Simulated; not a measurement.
Relaxation path of H8O2Si3 (intended: SMILES O[SiH2][Si@H](O)[SiH3]) (torsions set: O1-Si2-Si3-Si5 = 0 deg, H6-O1-Si2-Si3 = -60 deg, Si2-Si3-O4-H10 = -60 deg). Method: B3LYP (VWN5)/def2-TZVP, restricted.

```xyz
13

O     -0.1613     0.1597    -2.3251
Si    -0.0948    -1.2260    -1.3148
Si     0.3424    -0.5975     0.7833
O     -0.9383    -1.0929     1.8131
Si     0.5446     1.6251     0.8519
H     -0.8915     0.7109    -1.9460
H      0.9674    -2.1279    -1.7845
H     -1.3881    -1.9241    -1.3548
H      1.5987    -1.2178     1.2288
H     -1.7410    -0.6373     1.4541
H      1.6387     2.0410    -0.0379
H     -0.7137     2.2387     0.4026
H      0.8371     2.0481     2.2293
```
Charge 0, spin multiplicity 1.

Energy above the end point at the optimiser's evaluations (trial steps that it rejected included):

| evaluation | kcal/mol |
|---|---|
| 1 | 11.85 |
| 3 | 2.14 |
| 5 | 0.69 |
| 6 | 0.61 |
| 8 | 0.55 |
| 10 | 0.51 |
| 12 | 0.44 |
| 14 | 0.37 |
| 15 | 0.32 |
| 17 | 0.23 |
| 19 | 0.18 |
| 21 | 0.14 |
| 22 | 0.16 |
| 24 | 0.07 |
| 26 | 0.05 |
| 28 | 0.01 |
| 30 | 0.01 |
| 31 | 0.00 |
| 33 | 0.00 |
| 35 | 0.00 |

Distances along the way (Å):

```csv
evaluation,Si2–Si3,Si3–Si5,O1–Si2
1,2.23,2.23,1.72
7,2.38,2.36,1.66
14,2.38,2.37,1.67
21,2.37,2.37,1.66
28,2.37,2.37,1.66
35,2.37,2.37,1.66
```

Outcome: the intended bonds are there; minimum (C1). Another start of this set ends 1.29 kcal/mol lower at this level (same bonds; that end against this one: sorted bond angles differing by up to 9°; O–Si–Si–O torsions 37° against 175°; C1).
